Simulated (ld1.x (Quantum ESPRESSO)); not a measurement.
# Pseudopotential generation for neptunium (Np): TM, Wu–Cohen, scalar-relativistic.

- Element: neptunium
- Generator: ld1.x (Quantum ESPRESSO) 7.5
- Type: norm-conserving Troullier–Martins (Kleinman–Bylander form)
- Functional: Wu–Cohen
- Relativity: scalar-relativistic
- Frozen core: [Xe] 4f14
- Valence charge: 25
- Reference configuration: 5d10 5f4 6s2 6p6 6d1 7s2 7p0
- Partial waves: 6s (bound): rc 2.50 bohr; 5d (bound): rc 0.95 bohr; 5f (bound): rc 1.35 bohr; 6p (bound): rc 2.30 bohr
- Local potential: the p channel
- Core correction: a·sin(br)/r model core inside 0.88 bohr

Occupied shells without a wave of their own: 6d, 7s. They enter only through the test configuration that unscreens the potential, and ld1.x also counts them in the model core charge.

Results:

```
Cutoffs needed      : 180 Ry and 300 Ry (the cutoffs (Ry, on a coarse ladder) from which the occupation-weighted sum of valence levels, in a spherical-Bessel basis at the reference potential, stays within 10 and 1 mRy of its value at 400 Ry)
Ghost test          : no extra level below or beside the all-electron valence levels (s, d, f, p tested) (spherical-Bessel basis up to 400 Ry, 20 bohr box)
Configuration tests : 1 of 7 tests not solved or not reliable; not counted: 5d10 5f4 6s2 6p6 6d1 7s0 7p1 (solver errors, printed error -6.1 eV)
```

The potential misses its own reference levels by up to 1.1 eV, so it is not fit for use. ld1.x takes every shell without a wave as core, so the model core holds the 6d, 7s electrons as well and exchange and correlation see them twice. This cancels in the reference configuration, but the file is broken for other ones, and its errors say nothing about a proper core correction.

Generation and tests took about 2.9 s on one core of a shared server CPU.
